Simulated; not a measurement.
Hs V, configuration [Rn] 5f14 6d4. Method: Dirac Kohn-Sham, PBE, spin-unpolarised, spherical densities, point nucleus; open shells fill j = l - 1/2 first; computed with a radial shooting solver on a logarithmic mesh with Libxc functionals.

Normalised radial functions P(r) = r R(r) (large component), r in bohr:

| r | 6p1/2 | 5f7/2 | 6d5/2 |
|---|---|---|---|
| 0.002409 | 0.0684 | 0.0000 | 0.0001 |
| 0.002804 | 0.0772 | 0.0000 | 0.0002 |
| 0.003265 | 0.0874 | 0.0000 | 0.0003 |
| 0.00377 | 0.0982 | 0.0000 | 0.0005 |
| 0.004389 | 0.1111 | 0.0000 | 0.0007 |
| 0.00511 | 0.1255 | 0.0000 | 0.0011 |
| 0.005948 | 0.1414 | 0.0001 | 0.0017 |
| 0.00687 | 0.1576 | 0.0001 | 0.0025 |
| 0.007997 | 0.1757 | 0.0002 | 0.0037 |
| 0.00931 | 0.1939 | 0.0003 | 0.0056 |
| 0.01084 | 0.2113 | 0.0005 | 0.0082 |
| 0.01252 | 0.2256 | 0.0008 | 0.0117 |
| 0.01457 | 0.2364 | 0.0014 | 0.0169 |
| 0.01696 | 0.2399 | 0.0025 | 0.0241 |
| 0.01975 | 0.2329 | 0.0042 | 0.0339 |
| 0.02281 | 0.2133 | 0.0069 | 0.0462 |
| 0.02655 | 0.1757 | 0.0114 | 0.0628 |
| 0.03091 | 0.1183 | 0.0185 | 0.0834 |
| 0.03599 | 0.0411 | 0.0298 | 0.1080 |
| 0.04156 | -0.0470 | 0.0460 | 0.1339 |
| 0.04838 | -0.1473 | 0.0711 | 0.1616 |
| 0.05632 | -0.2408 | 0.1074 | 0.1860 |
| 0.06557 | -0.3072 | 0.1579 | 0.2010 |
| 0.07573 | -0.3249 | 0.2210 | 0.2001 |
| 0.08816 | -0.2777 | 0.3044 | 0.1760 |
| 0.1026 | -0.1562 | 0.4023 | 0.1230 |
| 0.1195 | 0.0258 | 0.5067 | 0.0410 |
| 0.138 | 0.2184 | 0.5986 | -0.0563 |
| 0.1606 | 0.3848 | 0.6677 | -0.1621 |
| 0.187 | 0.4475 | 0.6830 | -0.2449 |
| 0.2177 | 0.3597 | 0.6190 | -0.2754 |
| 0.2514 | 0.1378 | 0.4694 | -0.2359 |
| 0.2927 | -0.1835 | 0.2166 | -0.1184 |
| 0.3407 | -0.4832 | -0.1131 | 0.0556 |
| 0.3967 | -0.6354 | -0.4768 | 0.2397 |
| 0.4581 | -0.5658 | -0.8005 | 0.3699 |
| 0.5333 | -0.2629 | -1.0641 | 0.4105 |
| 0.6209 | 0.1908 | -1.2069 | 0.3268 |
| 0.7228 | 0.6554 | -1.2179 | 0.1305 |
| 0.8347 | 0.9849 | -1.1236 | -0.1204 |
| 0.9718 | 1.1427 | -0.9498 | -0.3984 |
| 1.131 | 1.1019 | -0.7417 | -0.6361 |
| 1.317 | 0.9165 | -0.5359 | -0.7942 |
| 1.521 | 0.6800 | -0.3660 | -0.8536 |
| 1.771 | 0.4359 | -0.2252 | -0.8231 |
| 2.061 | 0.2432 | -0.1259 | -0.7158 |
| 2.4 | 0.1166 | -0.0632 | -0.5623 |
| 2.771 | 0.0498 | -0.0293 | -0.4057 |
| 3.226 | 0.0169 | -0.0113 | -0.2565 |
| 3.756 | 0.0046 | -0.0037 | -0.1414 |
| 4.373 | 0.0010 | -0.0010 | -0.0664 |
| 5.05 | 0.0002 | -0.0002 | -0.0274 |
| 5.879 | 0.0000 | 0.0000 | -0.0088 |

6p1/2: eigenvalue -113.01 eV, 4 radial nodes at r = 0.0386, 0.117, 0.269, 0.584 bohr, <r> = 1.11 bohr, 90 % of the charge inside 1.58 bohr. 5f7/2: eigenvalue -82.071 eV, 1 radial node at r = 0.324 bohr, <r> = 0.812 bohr, 90 % of the charge inside 1.24 bohr. 6d5/2 (empty): eigenvalue -42.506 eV, 3 radial nodes at r = 0.127, 0.326, 0.781 bohr, <r> = 1.81 bohr, 90 % of the charge inside 2.65 bohr.

Time and hardware: the run behind this took 0.22 s on one thread (processor not recorded).
